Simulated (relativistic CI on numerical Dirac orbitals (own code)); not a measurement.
# Ac XX: computed level list

Computed by Dirac-Coulomb-Breit CI, separate exchange-only KLI orbitals for each configuration, a model potential for QED, unscaled Slater integrals (own radial code, finite nucleus).

Configuration list (outside the closed core [Kr] 4d10 4f14): 5s²5p⁶5d², 5s²5p⁶5d5f, 5s²5p⁵5d³, 5s²5p⁶5d6s, 5s²5p⁶5d5g, 5s5p⁶5d³, 5s²5p⁵5d²5f, 5s²5p⁶5d6p, 5s²5p⁶5f6s, 5s²5p⁶6s6p, 5s²5p⁶5d6d, 5s5p⁶5d²5f, 5s²5p⁵5d²5g, 5s²5p⁵5d²6s, 5s²5p⁶5d7s, 5s²5p⁶5d6f, 5s²5p⁶5f5g, 5s²5p⁶5d7p, 5s5p⁶5d²5g, 5s²5p⁵5d²6p, 5s²5p⁶5g6p, 5s²5p⁶5f², 5s²5p⁵5f³, 5s²5p⁶6s², 5s²5p⁵5f6s², 5s²5p⁶5g², 5s²5p⁵5f5g², 5s²5p⁶5f6p, 5s²5p⁵5f²6p, 5p⁶5d⁴, 5p⁵5d⁵, 5p⁵5d⁴5f, 5s²5p⁶6p², 5s²5p⁵5f6p², 5s²5p⁶5g6s, 5s²5p⁵5f5g6s. Double excitations out of closed p, d and f shells are left out; levels of such configurations are missing from the list, as are those of other unlisted configurations, and high levels can miss mixing partners. These lack a partner that the ground configuration has and come out too high: 5s5p⁶5d²5f, 5s²5p⁵5d²5g, 5s²5p⁵5d²6s, 5s5p⁶5d²5g, 5s²5p⁵5d²6p.

The lowest level is 5s²5p⁶5d² ³F2, with 77 % of that term; Hund's rules for 5s²5p⁶5d² give ³F with J = 2, in agreement.

```
No.  Configuration  Term  J  E (cm⁻¹)   %  Landé g        jj configuration (%)
  1      5s²5p⁶5d²    ³F  2         0  77    0.751                5d3/2^2 (98)
  2      5s²5p⁶5d²    ³P  0     35489  77                         5d3/2^2 (95)
  3      5s²5p⁶5d²    ³F  3     60402  99    1.082            5d3/2 5d5/2 (99)
  4      5s²5p⁶5d²    ³P  2     77581  49    1.186            5d3/2 5d5/2 (98)
  5      5s²5p⁶5d²    ¹G  4     82004  58    1.102            5d3/2 5d5/2 (94)
  6      5s²5p⁶5d²    ³P  1     82909  99    1.500            5d3/2 5d5/2 (99)
  7      5s²5p⁶5d²    ³F  4    135682  58    1.145                5d5/2^2 (94)
  8      5s²5p⁶5d²    ³P  2    147110  48    1.225                5d5/2^2 (99)
  9      5s²5p⁶5d²    ¹S  0    192705  78                         5d5/2^2 (95)
 10     5p⁵5d³(4F)   ⁵F°  2    717505  26    1.129        5p3/2^3 5d3/2^3 (89)
 11     5p⁵5d³(4F)   ⁵D°  1    723050  37    0.988        5p3/2^3 5d3/2^3 (83)
 12     5p⁵5d³(4F)   ⁵D°  0    732086  70                 5p3/2^3 5d3/2^3 (83)
 13     5p⁵5d³(2D)   ³F°  3    739981  22    1.085        5p3/2^3 5d3/2^3 (82)
 14     5p⁵5d³(4P)   ⁵D°  3    762814  34    1.315  5p3/2^3 5d3/2^2 5d5/2 (82)
 15     5p⁵5d³(4P)   ⁵S°  2    769947  39    1.688  5p3/2^3 5d3/2^2 5d5/2 (88)
 16     5p⁵5d³(4F)   ⁵F°  4    771773  36    1.239  5p3/2^3 5d3/2^2 5d5/2 (88)
 17     5p⁵5d³(2G)   ³F°  2    781208  42    1.031  5p3/2^3 5d3/2^2 5d5/2 (92)
 18     5p⁵5d³(4F)   ⁵D°  1    785730  39    0.911  5p3/2^3 5d3/2^2 5d5/2 (92)
 19     5p⁵5d³(4F)   ⁵G°  5    787198  30    1.207  5p3/2^3 5d3/2^2 5d5/2 (84)
 20     5p⁵5d³(2H)   ³G°  3    790672  44    1.000  5p3/2^3 5d3/2^2 5d5/2 (91)
 21     5p⁵5d³(2G)   ³F°  4    791204  33    1.187  5p3/2^3 5d3/2^2 5d5/2 (90)
 22     5p⁵5d³(2G)   ³H°  6    794919  45    1.158  5p3/2^3 5d3/2^2 5d5/2 (92)
 23     5p⁵5d³(4P)   ³P°  0    795605  50           5p3/2^3 5d3/2^2 5d5/2 (80)
 24     5p⁵5d³(4F)   ³G°  4    806133  28    1.123  5p3/2^3 5d3/2^2 5d5/2 (87)
 25     5p⁵5d³(4F)   ³G°  3    809997  23    1.184  5p3/2^3 5d3/2^2 5d5/2 (88)
 26     5p⁵5d³(4P)   ³D°  2    810692  30    1.204  5p3/2^3 5d3/2^2 5d5/2 (89)
 27     5p⁵5d³(2P)   ³S°  1    810696  34    1.622  5p3/2^3 5d3/2^2 5d5/2 (91)
 28     5p⁵5d³(2G)   ³G°  5    825861  35    1.119  5p3/2^3 5d3/2^2 5d5/2 (87)
 29     5p⁵5d³(4P)   ⁵D°  4    828826  38    1.218  5p3/2^3 5d3/2^2 5d5/2 (55)
 30     5p⁵5d³(2F)   ³G°  4    835400  26    1.203  5p3/2^3 5d3/2 5d5/2^2 (62)
```

Energies count from the lowest computed level; ° marks odd parity. Percentages are summed over parent terms; the parents shown are those of the largest component, closed shells are left out there. Filled j subshells are mostly left out of the jj labels.

The mean weight of the leading LS term, summed over parents, in these 30 levels is 47 %, and that of the leading jj configuration (from the same eigenvectors) 88 %, so jj coupling describes them better and the LS labels are nominal.

At this charge energies of transitions that change n are usually good to better than 1 %, and those within a shell (Δn = 0) to a few per cent. Terms inside the open d or f shell come out 10 to 20 % too wide with unscaled integrals.

LS names give the leading component of a level, which can be under half, so a name can repeat, a term be missing and a line seem to break the LS rules.

The calculation behind this needed 7.7 s of wall time on one thread of AMD EPYC 9R45 (Zen 5). The host was shared with other jobs.
